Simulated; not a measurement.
Born–Oppenheimer molecular dynamics of C3H5NSi (10 atoms, charge 0, multiplicity 1). It starts from a relaxed structure.

The calculation used an electronic-structure code, RHF/def2-SVP.

```
ensemble                      : NVE (velocity Verlet)
time step                     : 2.5 fs
steps asked                   : 100
starting velocities drawn for : 1000 K
seed                          : 79202
```

First frame:

```xyz
10
Properties=species:S:1:pos:R:3
Si -0.759 -1.494 -0.442
C 0.223 -0.006 -0.012
C 1.435 0.560 -0.116
N 2.050 1.556 0.122
C 0.173 1.366 0.554
H -1.419 -2.075 0.753
H 0.172 -2.484 -1.026
H -1.833 -1.193 -1.421
H 0.248 1.524 1.625
H -0.207 2.195 -0.035
```

(1) What does the run give?

(2) What happens to the structure?

(3) How do temperature and energy run in time?

## Answers

(1) The run went to its last step.

```yaml
steps_done: 100
time_covered: 250 fs
mean_temperature_over_the_second_half: 2369 K
spread_of_the_potential_energy_over_the_second_half: 47.0 meV per atom
mean_potential_energy_of_the_second_half_above_the_start: -135.2 meV per atom
```

The conserved energy wandered by up to 14.4 meV per atom (net 10.0 meV per atom), which is poor conservation. The system heated up, since it started high on the potential surface and ran downhill. A step of 2.5 fs is long for free X–H stretches (periods near 10 fs) and can bias their spread and the temperature. A run of 0.25 ps of so small a system gives no equilibrium averages. The orbitals stay closed-shell, which can raise the energy where a bond breaks towards radicals; this wasn't checked here.

(2) Parted: C3–C5 1.64 → 2.21 Å. Pairs count as bonded within 1.25 times the sum of covalent radii (0.12 Å more for H–H). Another seed would give other details.

(3) 
```
time (fs)  T (K)  potential energy less start (eV)  conserved less start (meV/atom)
      0.0   1000                             0.000                             0.00
     12.5    373                             0.702                             5.33
     25.0    589                             0.508                             8.32
     37.5    539                             0.569                             9.27
     50.0    511                             0.613                            10.74
     62.5   2976                            -1.980                             6.32
     75.0   2932                            -1.897                            10.12
     87.5   2829                            -1.822                             6.95
    100.0   1830                            -0.808                             5.03
    112.5   2379                            -1.347                             7.95
    125.0   1913                            -0.853                             9.12
    137.5   2179                            -1.099                            12.07
    150.0   1816                            -0.782                             6.24
    162.5   2677                            -1.706                             2.78
    175.0   3550                            -2.589                             4.85
    187.5   2692                            -1.669                             8.13
    200.0   1833                            -0.805                             5.71
    212.5   2234                            -1.282                            -0.58
    225.0   2039                            -0.977                             9.82
    237.5   2487                            -1.439                             9.86
    250.0   2871                            -1.835                             9.97
```

Run time: 2.9 min on 1 CPU thread of a shared host.
